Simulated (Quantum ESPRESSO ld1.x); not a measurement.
Results of a calculation; reference values are marked as such.
All-electron atom: In3+ in [Kr] 4d10.

Level of theory: non-relativistic Kohn-Sham, LDA (Slater exchange, VWN5 correlation), spin-polarised, spherical densities, point nucleus; relativity is left out, which matters for an element this heavy (ld1.x of Quantum ESPRESSO 7.5).

Energy parts (hartree):
part                       energy
total                  -5735.3998
kinetic                 5732.0995
electron-nucleus      -13601.1438
Hartree                 2283.7199
exchange-correlation    -150.0754

Orbitals (lengths in bohr, moments of r in powers of bohr; r(90%) holds 90 % of the orbital's charge):
orbital,occ.,eigenvalue (hartree),r(90%),<r^4>
1s,2,-984.732,0.0553,4.222e-06
2s,2,-145.152,0.207,0.0007654
2p,6,-135.703,0.186,0.0005019
3s,2,-28.2946,0.532,0.03417
3p,6,-24.4198,0.530,0.03343
3d,10,-17.2132,0.512,0.02889
4s,2,-5.13498,1.27,1.142
4p,6,-3.86739,1.38,1.550
4d,10,-1.79034,1.78,4.313
5s,0,-1.17440,3.26,48.58
5p,0,-0.89597,3.76,85.50

The highest occupied level is 4d at -48.718 eV. The density falls to 0.001 e/bohr^3 at r = 2.96 bohr.

Run time: the calculation behind this took 0.62 s of wall time on one thread (processor not recorded).
